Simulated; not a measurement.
Reactions of CH5FGe, SMILES `[CH3][GeH2][F]`.

Gas-phase electronic energies from the program, PBE0-D4/def2-TZVP geometries. CBS: MP2 limit from def2 TZ/QZ plus the TZ coupled-cluster correction, frozen cores. This one scheme is used for every species. DFT in def2-TZVPP. def2 core potentials past Kr. For Br, Ge, I outer-core shells are correlated without core-valence functions, which leaves a few kJ/mol of doubt a bond. Scalar relativity is left out up to krypton. Each species was taken in one conformer, which may not be the lowest.

```tsv
reaction	ωB97M-V (kJ/mol)	PBE0-D4 (kJ/mol)	ωB97X-V (kJ/mol)
`[CH3][GeH2][F]` + HI → `[F][GeH2][I]` + CH₄	-92	-96	-91
`[CH3][GeH2][F]` + `O=CO` → `[CH3][GeH2][O]C=O` + H–F	23	22	25
`[CH3][GeH2][F]` + HI → `[CH3][GeH2][I]` + H–F	-23	-34	-19
`[CH3][GeH2][F]` + HBr → `[CH3][GeH2][Br]` + H–F	-22	-31	-19
`[CH3][GeH2][F]` + `C[SiH3]` → `C[SiH2][GeH2][F]` + CH₄	-21	-30	-22
`[CH3][GeH2][F]` + `[AlH3]` → `[F][GeH2][AlH2]` + CH₄	-30	-39	-30
`[CH3][GeH2][F]` + `OC=S` → `[CH3][GeH2][O]C=S` + H–F	30	25	31
`[CH3][GeH2][F]` + `F[Si](F)(F)S` → `CS[Si](F)(F)F` + `[F][GeH3]`	51	48	49
`[CH3][GeH2][F]` + `C=N` → `C=[N][GeH2][CH3]` + H–F	65	58	68
`[CH3][GeH2][F]` + `OC(F)(F)F` → `[F][GeH2][O]C(F)(F)F` + CH₄	-51	-45	-53
```

Give the CCSD(T)/CBS values in the same order. (An estimate is asked.)

The program gave: -91, 15, -33, -29, -21, -30, 20, 54, 56, -49 kJ/mol.

Largest T1 diagnostic: 0.018, for `OC=S`.

Wall times of runs on species here (2 to 11 atoms): PBE0-D4/def2-TZVPP single point (23 runs), 0.15 to 9 s each; PBE0-D4/def2-TZVP vibrational analysis (20 runs), 1.2 s to 3.5 min each. They ran on 2 to 4 threads of various AMD EPYC, Arm Neoverse and Intel Xeon processors (where recorded). Some hosts were shared, so the times are rough. The program was a development build.
